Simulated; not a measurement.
Values are calculated unless marked as measured or tabulated.
Cn+, 111 electrons, occupied as [Rn] 5f14 6d10 7s1 (not the ground configuration). Level of theory: Dirac Kohn-Sham, LDA (Slater exchange, Perdew-Wang correlation), spin-unpolarised, spherical densities, finite nucleus; Fermi nuclear charge, rms radius 6.07 fm (estimated from 0.836 A^(1/3) + 0.57 fm) (a radial shooting solver on a logarithmic mesh with Libxc functionals).

Normalised radial functions P(r) = r R(r) (large component), r in bohr:

r	6p3/2
0.001799	0.0087
0.002862	0.0191
0.004552	0.0403
0.007181	0.0791
0.01142	0.1417
0.01816	0.2112
0.02889	0.2151
0.04595	0.0355
0.07307	-0.2632
0.1162	-0.1709
0.1848	0.3737
0.294	0.0390
0.4675	-0.5929
0.7377	0.4140
1.173	1.0794
1.866	0.4889
2.968	0.0680
4.72	0.0021
7.506	0.0000

6p3/2: eigenvalue -62.093 eV, 4 radial nodes at r = 0.0486, 0.135, 0.300, 0.642 bohr, <r> = 1.23 bohr, 90 % of the charge inside 1.76 bohr.

Cost: the calculation behind this took 0.24 s on one thread (processor not recorded).
